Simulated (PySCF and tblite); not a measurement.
Computed ¹H and ¹³C shifts (ppm) of 4 molecules with 9 carbons each, averaged over conformers at 298.15 K: GIAO PBE0/6-31G* on GFN2-xTB geometries, unscaled, against TMS (¹H), TMS (¹³C) at the same level; H on other atoms than carbon is left out (PySCF, tblite).

P. ¹H: 4.96 (1H), 2.21 (2H), 2.05 (2H), 1.89 (3H), 1.77 (2H), 1.38 (2H), 1.30 (2H) ¹³C: 160.8 (1C), 78.0 (1C), 39.6 (2C), 28.2 (2C), 27.1 (2C), 21.6 (1C)
Q. ¹H: 6.78 (1H), 6.67 (1H), 6.57 (1H), 5.59 (1H), 5.31 (1H), 3.23 (1H), 0.01 (9H) ¹³C: 136.4 (1C), 130.2 (1C), 127.5 (1C), 124.7 (1C), 77.0 (1C), 53.5 (1C), -0.5 (3C)
R. ¹H: 5.84 (1H), 5.84 (1H), 5.80 (1H), 3.00 (2H), 2.79 (2H), 2.78 (2H), 2.08 (3H) ¹³C: 193.9 (1C), 126.5 (1C), 120.6 (1C), 120.0 (1C), 119.2 (1C), 52.4 (1C), 29.6 (1C), 29.4 (1C), 26.6 (1C)
S. ¹H: 7.67 (2H), 7.41 (2H), 7.41 (1H), 0.39 (9H) ¹³C: 135.4 (1C), 127.3 (2C), 122.4 (1C), 121.2 (2C), 1.6 (3C)

The molecules:
1. C9H12O, SMILES CC(=O)CC1=CCC=CC1
2. C₉H₁₄Ge, SMILES [CH3][Ge]([CH3])([CH3])[c]1ccccc1
3. C9H14O2, SMILES CC(=O)O[C@H]1[C@H]2CC[C@@H]1CC2
4. C₉H₁₅FSi, SMILES C[Si](C)(C)[C@@H]1C=CC=C1CF

**Question.** Which spectrum belongs to which molecule?

**Answer.** P is 3; Q is 4; R is 1; S is 2.

Assigned:
1. [CH3:1][C:2](=[O:3])[CH2:4][C:5]1=[CH:6][CH2:7][CH:8]=[CH:9][CH2:10]1: ¹³C: 193.9 (C2), 126.5 (C5), 120.6 (C9), 120.0 (C6), 119.2 (C8), 52.4 (C4), 29.6 (C10), 29.4 (C7), 26.6 (C1) ppm.
2. [CH3:1][Ge:2]([CH3:3])([CH3:4])[c:5]1[cH:6][cH:7][cH:8][cH:9][cH:10]1: ¹³C: 135.4 (C5), 127.3 (C6/C10), 122.4 (C8), 121.2 (C7/C9), 1.6 (C1/C3/C4) ppm.
3. [CH3:1][C:2](=[O:3])[O:4][C@H:5]1[C@@H:6]2[CH2:7][CH2:8][C@H:9]1[CH2:10][CH2:11]2: ¹³C: 160.8 (C2), 78.0 (C5), 39.6 (C6/C9), 28.2 (C10/C11), 27.1 (C7/C8), 21.6 (C1) ppm.
4. [CH3:1][Si:2]([CH3:3])([CH3:4])[C@@H:5]1[CH:6]=[CH:7][CH:8]=[C:9]1[CH2:10][F:11]: ¹³C: 136.4 (C9), 130.2 (C6), 127.5 (C8), 124.7 (C7), 77.0 (C10), 53.5 (C5), -0.5 (C1/C3/C4) ppm.

Unscaled shifts at such levels can be off by 15 ppm or more for ¹³C and 0.8 ppm for ¹H.

For scale, the study of CC(=O)CC1=CCC=CC1 took 5.1 min on 1 thread of Intel Xeon @ 2.50GHz (shared host) (rough), launched as `OMP_NUM_THREADS=1 python ens_run.py task.json out`.
